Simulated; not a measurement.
Problem. No46+, 56 electrons, occupied as [Kr] 4d10 4f10 (the NIST ground configuration). Calculated with a radial shooting solver on a logarithmic mesh with Libxc functionals: Dirac Kohn-Sham, relativistic LDA (MacDonald-Vosko exchange, VWN5 correlation), spin-unpolarised, spherical densities, finite nucleus; open shells fill j = l - 1/2 first; Fermi nuclear charge, rms radius 5.9 fm (estimated from 0.836 A^(1/3) + 0.57 fm). Some entries of the table are withheld. Estimate them.

| orbital | occ. | eigenvalue (eV) | <r^2> (bohr^2) | <1/r> (bohr^-1) |
|---|---|---|---|---|
| 1s1/2 | 2 | -150149.2 | 0.0001951 | 148.5 |
| 2s1/2 | 2 | -30766.62 | 0.002817 | 38.54 |
| 2p1/2 | 2 | -29892.49 | 0.001886 | 38.61 |
| 2p3/2 | 4 | -23514.98 | 0.003035 | 25.63 |
| 3s1/2 | 2 | -9391.893 | 0.01820 | 13.89 |
| 3p1/2 | 2 | -8984.094 | 0.01612 | 13.82 |
| 3p3/2 | 4 | -7461.549 | 0.02198 | 10.36 |
| 3d3/2 | 4 | -6827.326 | (1) | 10.27 |
| 3d5/2 | 6 | -6536.281 | (2) | 9.650 |
| 4s1/2 | 2 | -3783.334 | 0.07908 | (3) |
| 4p1/2 | 2 | -3592.258 | 0.07714 | (4) |
| 4p3/2 | 4 | -3144.448 | 0.09882 | (5) |
| 4d3/2 | 4 | -2846.199 | 0.09320 | 4.720 |
| 4d5/2 | 6 | -2763.739 | 0.09922 | 4.505 |
| 4f5/2 | 6 | -2380.432 | 0.08305 | 4.311 |
| 4f7/2 | 4 | -2355.610 | 0.08551 | 4.231 |
| 5s1/2 | 0 | -1994.142 | 0.2587 | 3.211 |
| 5p1/2 | 0 | -1905.041 | 0.2630 | 3.145 |
| 5p3/2 | 0 | -1735.576 | 0.3163 | 2.698 |

Solution. 
(1) 3d3/2 <r^2> (bohr^2): 0.01622
(2) 3d5/2 <r^2> (bohr^2): 0.01774
(3) 4s1/2 <1/r> (bohr^-1): 6.135
(4) 4p1/2 <1/r> (bohr^-1): 6.044
(5) 4p3/2 <1/r> (bohr^-1): 4.861

The calculation behind this took 0.11 s (wall time) on one thread (processor not recorded).
